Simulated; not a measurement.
C₆H₂₁Al₃S₃⁺, that is (Me2Al-mu-SH)3 with one electron fewer. The state is a doublet with charge 1. Geometry PBE-D4/def2-SVP, that of the neutral singlet; atoms count from 1.

```
atom   x (Å)   y (Å)   z (Å)
 Al1  -2.039  -0.792   0.582
  C2  -0.960  -2.300   1.253
  C3  -4.005  -0.841   0.632
  S4  -1.319   1.221   1.643
 Al5   1.066   1.466   1.572
  C6   1.401   3.261   0.840
  C7   1.644   0.729   3.303
  S8   2.009  -0.016  -0.051
 Al9   0.868  -0.337  -2.114
 C10   1.369   1.234  -3.186
 C11   1.115  -2.231  -2.601
 S12  -1.478  -0.068  -1.631
 H13  -1.169  -3.220   0.667
 H14   0.137  -2.138   1.224
 H15  -1.228  -2.526   2.308
 H16  -4.470   0.092   0.254
 H17  -4.365  -0.997   1.672
 H18  -4.406  -1.680   0.022
 H19  -1.675   2.079   0.644
 H20   0.997   3.382  -0.188
 H21   2.491   3.472   0.788
 H22   0.944   4.052   1.471
 H23   1.267   1.348   4.145
 H24   1.273  -0.305   3.467
 H25   2.751   0.700   3.383
 H26   1.745  -1.208   0.552
 H27   2.457   1.238  -3.413
 H28   0.829   1.252  -4.156
 H29   1.138   2.187  -2.665
 H30   0.569  -2.485  -3.535
 H31   2.186  -2.466  -2.779
 H32   0.751  -2.918  -1.808
 H33  -1.892  -1.186  -2.295
```

**Question.** Estimate the Mulliken populations of the heavy atoms from the PBE0/def2-SVP orbitals of the program.

**Answer.** 
| atom | charge (e) | spin (α − β) |
| --- | --- | --- |
| Al1 | 0.69 | 0.03 |
| C2 | -0.41 | 0.10 |
| C3 | -0.37 | 0.23 |
| S4 | -0.35 | 0.05 |
| Al5 | 0.71 | 0.03 |
| C6 | -0.41 | 0.16 |
| C7 | -0.41 | 0.09 |
| S8 | -0.38 | 0.01 |
| Al9 | 0.73 | 0.03 |
| C10 | -0.40 | 0.19 |
| C11 | -0.43 | 0.02 |
| S12 | -0.38 | 0.05 |
Mulliken values depend strongly on the basis.

**Question.** Where does the spin sit?

**Answer.** Summed by element: Al 0.09, C 0.79, S 0.11, H 0.01, of 1 unpaired in all. Largest on single atoms: C3 0.23, C10 0.19, C6 0.16.

**Question.** And the Mayer bond orders between heavy atoms (over 0.3)?

**Answer.** Al1–C2 0.89 (1.97 Å); Al1–C3 0.84 (1.97 Å); Al1–S4 0.62 (2.39 Å); Al1–S12 0.61 (2.39 Å); S4–Al5 0.56 (2.40 Å); Al5–C6 0.88 (1.97 Å); Al5–C7 0.94 (1.97 Å); Al5–S8 0.58 (2.39 Å); S8–Al9 0.58 (2.38 Å); Al9–C10 0.86 (1.97 Å); Al9–C11 0.98 (1.97 Å); Al9–S12 0.52 (2.41 Å).
